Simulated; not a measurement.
Saddle point of C$_{2}$H$_{10}$OSi, closed shell (C₂H₈OSi (CC[SiH2]O) + H₂ → SiH₄O ([OH][SiH3]) + C₂H₆ (CC); bonds formed: Si1–H8, C2–H7; bonds broken: Si1–C2, H7–H8), PBE0-D4/def2-TZVP structure:

Si1  (-0.675, 0.452, 0.903)
C2  (0.628, -0.710, -0.372)
C3  (0.740, 0.111, -1.644)
H4  (-1.735, 0.158, -0.134)
H5  (-0.224, 1.835, 0.623)
O6  (-1.560, 0.055, 2.243)
H7  (0.776, -0.246, 0.934)
H8  (0.641, 0.221, 1.932)
H9  (1.613, -1.127, -0.107)
H10  (-0.035, -1.573, -0.473)
H11  (1.432, 0.946, -1.514)
H12  (1.104, -0.495, -2.479)
H13  (-0.231, 0.522, -1.931)
H14  (-2.474, -0.149, 2.018)
(Å)

Energies are electronic, without zero-point energy. Barriers and step energies count from the start structure reached by relaxing down the imaginary mode; all methods use the PBE0-D4 structures, on which another method's saddle can fall below an end. Basis: def2-TZVPP, with def2-QZVPP for the basis limit; cores frozen in the correlated methods. B3LYP uses VWN-RPA correlation. Extrapolation: Hartree–Fock as exp(−7.88 √X), correlation as X^−2.97.

```
      method  barrier (eV)  step energy (eV)
       SPW92         2.087            -0.202
      PBE-D4             ?            -0.215
     BLYP-D4         2.771            -0.241
   r2SCAN-D4         2.632            -0.230
      B97M-V         2.672            -0.288
     PBE0-D4         2.655            -0.248
    B3LYP-D4         2.880            -0.276
  r2SCAN0-D4         2.755            -0.256
    BHLYP-D4         3.090            -0.323
CAM-B3LYP-D4         2.931            -0.301
     wB97X-V         2.909            -0.272
     wB97M-V             ?            -0.243
      B2PLYP         2.940            -0.299
    PBE-QIDH         2.821            -0.259
  RPA on PBE         2.938            -0.297
          HF             ?            -0.476
         MP2         2.908            -0.220
        CCSD         3.035            -0.314
     CCSD(T)         2.930            -0.274
```

Task: Fill in the withheld barriers. (Judge from chemistry; the value comes from the calculation.)

Result: The calculation gives: wB97M-V 2.865; HF 3.661; PBE-D4 2.482 eV. Each is the energy of the saddle less that of the start structure, by the same method.

For comparison, the barrier by CCSD(T) at an estimated basis limit (MP2 extrapolated from triple and quadruple zeta, plus CCSD(T) − MP2 in triple zeta) is 2.907 eV.

The T1 diagnostic stays at or below 0.012.

Labels in which every atom is bracketed show which atoms are joined, not bond orders.

For scale, one of the runs: CCSD(T)/def2-TZVPP, 275 basis functions, launched by `dft run in.yaml --threads 8 --pin off --events-out ev --progress --plain --max-ram 19148MiB`. Time: 69 s of wall clock on 8 CPU threads of an AMD EPYC 7R43; the host was shared. Peak host memory: 7.5 GiB.
